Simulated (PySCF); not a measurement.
Delta-SCF ions had no search for a lower state. Excitations are Tamm–Dancoff values on a coarser integration grid. The basis has no diffuse functions, so Rydberg states are missing or too high.

Z-matrix (Å, degrees):
```
C
C 1 1.3812
C 1 1.4704 2 117.92
C 3 1.3658 1 118.20 2 -0.01
H 4 1.1005 3 122.41 1 180.00
H 3 1.1053 4 122.31 5 -0.01
C 2 1.4704 1 117.92 3 179.95
C 7 1.3658 2 118.20 1 -0.01
H 8 1.1005 7 122.41 2 -179.99
H 7 1.1053 8 122.30 9 0.01
Ge 4 1.9653 5 129.95 3 179.97
Ge 8 1.9654 9 129.96 7 179.97
C 11 1.9704 4 114.07 5 64.19
H 13 1.1067 11 110.06 4 50.36
H 13 1.1078 14 108.87 11 121.08
H 13 1.1079 14 108.83 15 118.12
C 11 1.9704 4 114.04 5 -64.13
H 17 1.1067 11 110.06 4 -49.94
H 17 1.1078 18 108.87 11 -121.08
H 17 1.1079 18 108.83 19 -118.12
C 12 1.9704 8 114.08 9 64.16
H 21 1.1067 12 110.07 8 50.05
H 21 1.1079 22 108.87 12 121.09
H 21 1.1079 22 108.83 23 118.11
C 12 1.9704 8 114.04 9 -64.17
H 25 1.1067 12 110.06 8 -50.17
H 25 1.1079 26 108.87 12 -121.08
H 25 1.1079 26 108.83 27 -118.12
```
Charge 0, spin multiplicity 1.

Problem. Predict the LUMO, S1–T1 gap (TDA), total energy, brightest of the four lowest singlets (TDA), T1 excitation (TDA), S1 oscillator strength, vertical ionisation energy (Delta-SCF) and S1 excitation (TDA) from PBE-D3(BJ)/def2-TZVP // PBE-D3(BJ)/def2-SVP (PySCF 2.14.0).

Solution. 
```
Item                                                 Value
-------------------------------------------  -------------
LUMO                                              -2.56 eV
S1–T1 gap (TDA)                                    1.59 eV
total energy                                 -4543.6855 Ha
brightest of the four lowest singlets (TDA)        3.39 eV
T1 excitation (TDA)                                1.80 eV
S1 oscillator strength                               0.211
vertical ionisation energy (Delta-SCF)             7.15 eV
S1 excitation (TDA)                                3.39 eV
```
